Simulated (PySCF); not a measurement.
Ground-state electric properties of a mixed set of molecules.

All values: PBE0/def2-SVPD (PySCF) at GFN2-xTB geometries, gas phase, one conformer each. Core orbitals are frozen in the response; Δα² is half the sum of the squared differences of the principal polarisabilities.

Question: Rank by HOMO–LUMO gap, lowest first.
A. `C=C/C=C\C=C/C`
B. `C=CC(C=C)C=C`
C. `c1cc(c(cc1)CO)F`
D. `C=C(SC)C1CC1`
E. `C=CCC(=C)SC`
F. `CC#CC1CCC1`

Answer: A (4.80 eV), E (6.02 eV), D (6.28 eV), C (6.69 eV), B (7.13 eV), F (7.76 eV).

Question: Rank by dipole moment, highest first.
A. `[CH2:1]=[CH:2][CH2:3][C:4](=[CH2:5])[S:6][CH3:7]` with C1–C2–C3–C4 -115°, C2–C3–C4–C5 -95°, C3–C4–S6–C7 -174°
B. `[O:1]=[CH:2][c:3]1[cH:4][cH:5][cH:6][o:7]1` with O1–C2–C3–C4 0°
C. `[CH2:1]=[C:2]([S:3][CH3:4])[CH:5]1[CH2:6][CH2:7]1` with C1–C2–S3–C4 -3°, C1–C2–C5–C6 36°
D. `[CH2:1]=[CH:2][CH2:3][CH:4]1[CH2:5][S:6][CH2:7]1` with C1–C2–C3–C4 -118°, C2–C3–C4–C5 178°, C3–C4–C5–S6 -133°, C4–C5–S6–C7 10°, C5–S6–C7–C4 -10°, C3–C4–C7–S6 133°
E. `[OH:1][CH2:2][c:3]1[cH:4][cH:5][cH:6][cH:7][c:8]1[F:9]` with H–O1–C2–C3 61°, O1–C2–C3–C4 21° (2-fluorobenzyl alcohol)
F. `[CH3:1][C:2]#[C:3][CH:4]1[CH2:5][CH2:6][CH2:7]1` with C3–C4–C5–C6 -130°, C4–C5–C6–C7 11°, C5–C6–C7–C4 -11°, C3–C4–C7–C6 130°

Answer: B (3.82 D), D (2.09 D), E (1.77 D), A (1.11 D), C (0.76 D), F (0.13 D).

Question: Rank by mean static polarisability, highest first.
A. `C=CCC(=C)SC`
B. `C=CC(C=C)C=C`
C. `CC#CC1CCC1`
D. `C=C(SC)C1CC1`
E. `C=C/C=C\C=C/C`
F. `O=Cc1ccco1`

Answer: E (15.38 Å³), A (14.06 Å³), D (13.66 Å³), B (12.69 Å³), C (12.05 Å³), F (9.71 Å³).

All values together:

```csv
SMILES,formula,μ (D),HOMO (eV),LUMO (eV),α (Å³),Δα (Å³),electrons,α per electron (Å³)
CC#CC1CCC1,C7H10,0.13,-7.02,0.74,12.05,6.59,52,0.232
C=CCC1CSC1,C6H10S,2.09,-6.26,0.01,13.30,4.61,62,0.214
O=Cc1ccco1,C5H4O2,3.82,-7.33,-1.95,9.71,7.32,50,0.194
C=C/C=C\C=C/C,C7H10,0.69,-6.07,-1.26,15.38,17.23,52,0.296
C=CCC(=C)SC,C6H10S,1.11,-6.18,-0.16,14.06,5.17,62,0.227
C=CC(C=C)C=C,C7H10,0.08,-7.44,-0.31,12.69,4.84,52,0.244
OCc1ccccc1F,C7H7FO,1.77,-7.26,-0.57,12.41,6.69,66,0.188
C=C(SC)C1CC1,C6H10S,0.76,-6.07,0.21,13.66,5.46,62,0.220
```

Conformers: `[CH3:1][C:2]#[C:3][CH:4]1[CH2:5][CH2:6][CH2:7]1` with C3–C4–C5–C6 -130°, C4–C5–C6–C7 11°, C5–C6–C7–C4 -11°, C3–C4–C7–C6 130°; `[CH2:1]=[CH:2][CH2:3][CH:4]1[CH2:5][S:6][CH2:7]1` with C1–C2–C3–C4 -118°, C2–C3–C4–C5 178°, C3–C4–C5–S6 -133°, C4–C5–S6–C7 10°, C5–S6–C7–C4 -10°, C3–C4–C7–S6 133°; `[O:1]=[CH:2][c:3]1[cH:4][cH:5][cH:6][o:7]1` with O1–C2–C3–C4 0°; `[CH2:1]=[CH:2]/[CH:3]=[CH:4]\[CH:5]=[CH:6]/[CH3:7]` with C1–C2–C3–C4 180°, C3–C4–C5–C6 180°; `[CH2:1]=[CH:2][CH2:3][C:4](=[CH2:5])[S:6][CH3:7]` with C1–C2–C3–C4 -115°, C2–C3–C4–C5 -95°, C3–C4–S6–C7 -174°; `[CH2:1]=[CH:2][CH:3]([CH:4]=[CH2:5])[CH:6]=[CH2:7]` with C1–C2–C3–C4 117°, C2–C3–C4–C5 131°, C2–C3–C6–C7 123°; `[OH:1][CH2:2][c:3]1[cH:4][cH:5][cH:6][cH:7][c:8]1[F:9]` with H–O1–C2–C3 61°, O1–C2–C3–C4 21°; `[CH2:1]=[C:2]([S:3][CH3:4])[CH:5]1[CH2:6][CH2:7]1` with C1–C2–S3–C4 -3°, C1–C2–C5–C6 36°.

Q: How closely does the mean polarisability follow the number of electrons in this set?

A: The correlation coefficient is 0.30; α per electron runs from 0.188 to 0.296 Å³.

Timing: 8 timed runs behind this (TDDFT PBE0/def2-SVPD; inputs of 11 to 17 atoms) needed 24 to 45 s of wall time each (median 35 s), on one thread of various Arm Neoverse and Intel Xeon processors (where recorded). Some hosts were shared with other jobs, which can slow a run.
